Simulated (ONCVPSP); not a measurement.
# Cutoff test, Li, ONCV

* Element: Li
* Generator: ONCVPSP 4.0.1
* Type: optimised norm-conserving Vanderbilt (ONCV)
* Functional: LDA (Perdew-Zunger)
* Relativity: scalar-relativistic
* Frozen core: [He]
* Valence charge: 1
* Reference configuration: 2s1
* Partial waves: 2s: rc 2.80 bohr, ncon 4, nbas 7, qcut 1.9 1/bohr, 2 projectors, debl 0.5 Ha; p scattering state at 0.05 Ha: rc 2.60 bohr, ncon 4, nbas 8, qcut 3.8 1/bohr, 2 projectors, debl 2.6 Ha
* Local potential: polynomial inside 2.30 bohr (lpopt 5, dvloc0 2 Ha)
* Core correction: polynomial model core, fcfact 0.25

Question: For each optimised wave give the share of its norm inside rc, the residual kinetic energy above qcut (Ha) and the cutoffs (Ha) for errors of 10, 1, 0.1 and 0.01 mHa per electron.

Answer:

```csv
wave,norm inside rc,residual KE,10 mHa,1 mHa,0.1 mHa,0.01 mHa
2s,0.275,1.1e-03,0.3,1.9,10.9,14.9
s projector 2,0.300,1.0e-02,1.7,2.9,10.2,16.7
p projector 1,0.443,1.7e-05,2.3,4.4,6.0,9.0
p projector 2,0.228,4.7e-03,6.3,14.8,37.1,43.2
```

The occupied waves need 1.9 Ha and 11 Ha for 1 and 0.1 mHa. The cutoffs count occupied waves only; projector 2 of the p channel, the hardest unoccupied one, needs 15 Ha at the loose tolerance.

The ONCVPSP run behind this needed 1.5 s of wall time on one thread (processor not recorded).
